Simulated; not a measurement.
A set of 12 reactions (group exchange), with CCSD(T)/CBS values in kJ/mol:

```csv
reaction,ΔE
`OC1(F)BC1` + `[SiH3]S` → `FC1([SiH2]S)BC1` + H₂O,-66.6
`C=C[SiH2]I` + `O[SiH2][SiH3]` → `C=C[SiH2][SiH2]O` + `[SiH3]I`,7.5
`[F][Ti]([F])([F])[F]` + `C=C(S)I` → `[F][Ti]([F])([F])[I]` + `C=C(F)S`,63.5
`COB(C)O` + `CCCCCS` → `COB(C)S` + `CCCCCO`,94.8
`C=[CH][AlH][Cl]` + `C[SiH3]` → `C=[CH][AlH][CH2][SiH3]` + HCl,159.5
`[OH][Al]1[CH2][CH2]1` + `CO[CH2][AlH][SiH3]` → `[SiH3][AlH][Al]1[CH2][CH2]1` + `COCO`,113.9
`CB(N)[SiH2]Cl` + `C#N` → `CB(N)[SiH2]C#N` + HCl,47.8
`CN[SiH](N)[SiH3]` + `C1NCS1` → `[SiH3]C1NCS1` + `CN[SiH2]N`,2.5
`[SiH3][AlH][Cl]` + `N=CF` → `N=C(F)[SiH3]` + `[AlH2][Cl]`,17.1
`FC(F)C(F)(F)C(F)F` + `C=C(F)C(F)F` → `F/C(=C/C(F)F)C(F)F` + `FC(F)C(F)F`,5.0
`CO[SiH2]N[SiH2]O` + `Cl[SiH2]Cl` → `O[SiH2][SiH](Cl)Cl` + `CO[SiH2]N`,81.5
`COB(O)O[SiH3]` + `ClC(Cl)I` → `OB(Cl)O[SiH3]` + `COC(Cl)I`,7.0
```

Isolated molecules relaxed with PBE0-D4/def2-TZVP; ΔE leaves out vibrations. CCSD(T)/CBS is the MP2 limit (def2-TZVPP, def2-QZVPP) plus CCSD(T) − MP2 in def2-TZVPP, frozen cores. This one scheme is used for every species. Functionals use def2-TZVPP. B3LYP here is the variant with VWN-RPA as its local correlation; programs differ in this. Elements past krypton have def2 core potentials. For I, Ti outer-core shells are correlated without core-valence functions, which leaves a few kJ/mol of doubt a bond. Scalar relativity is left out up to krypton. One conformer a species, not always the lowest.

(1) Give the mean, mean absolute and largest difference (level minus CCSD(T)/CBS, kJ/mol) for: PBE-D4, PBE0-D4, ωB97M-V, B2PLYP, r2SCAN, PBE0, B3LYP, MP2/def2-TZVPP, CCSD/def2-TZVPP, CCSD(T)/def2-TZVPP, HF/def2-QZVPP, MP2/def2-QZVPP, HF/CBS(def2), MP2/CBS(def2). (Best estimate.)

The largest T1 diagnostic in the set is 0.023, for `[F][Ti]([F])([F])[F]` (customary mark 0.02).

CCSD(T)/CBS is a level of theory with its own doubt, and the functionals carry their triple-zeta basis error, so these figures describe this set and don't rank the functionals.

Results:

(1) The calculation gave: 
| level | mean | mean absolute | largest |
| --- | --- | --- | --- |
| PBE-D4 | -5.1 | 11.0 | -29.9 |
| PBE0-D4 | -2.9 | 8.7 | -23.0 |
| ωB97M-V | 0.6 | 3.8 | 10.2 |
| B2PLYP | -0.3 | 4.0 | 13.1 |
| r2SCAN | -1.7 | 7.0 | -15.4 |
| PBE0 | -2.8 | 10.3 | -26.6 |
| B3LYP | -0.9 | 7.5 | 20.9 |
| MP2/def2-TZVPP | 0.6 | 3.8 | 10.0 |
| CCSD/def2-TZVPP | 1.0 | 2.8 | 11.0 |
| CCSD(T)/def2-TZVPP | -0.6 | 3.0 | 7.5 |
| HF/def2-QZVPP | 3.7 | 8.6 | 32.3 |
| MP2/def2-QZVPP | 1.0 | 4.7 | 14.5 |
| HF/CBS(def2) | 3.7 | 8.5 | 32.2 |
| MP2/CBS(def2) | 1.2 | 5.3 | 16.7 |

Wall-clock times of runs on species here (2 to 18 atoms): PBE-D4/def2-TZVPP single point (47 runs), 0.25 to 12 s each on 2 to 4 threads, plus one NVIDIA H100 GPU for 7 of the runs; B97M-V/def2-TZVPP single point (36 runs), 0.55 to 13 s each on 2 to 4 threads, plus one NVIDIA H100 GPU for 4 of the runs; MP2/def2-QZVPP single point (39 runs), 3.4 to 52 s each on 2 to 4 threads, plus one NVIDIA H100 GPU for 7 of the runs; PBE0-D4/def2-TZVP vibrational analysis (34 runs), 0.8 s to 3.7 min each on 2 to 4 threads, plus one NVIDIA H100 GPU for 2 of the runs. They ran on various AMD EPYC, Arm Neoverse and Intel Xeon processors (where recorded). Some hosts and some GPUs were shared with other jobs. The program was a development build.
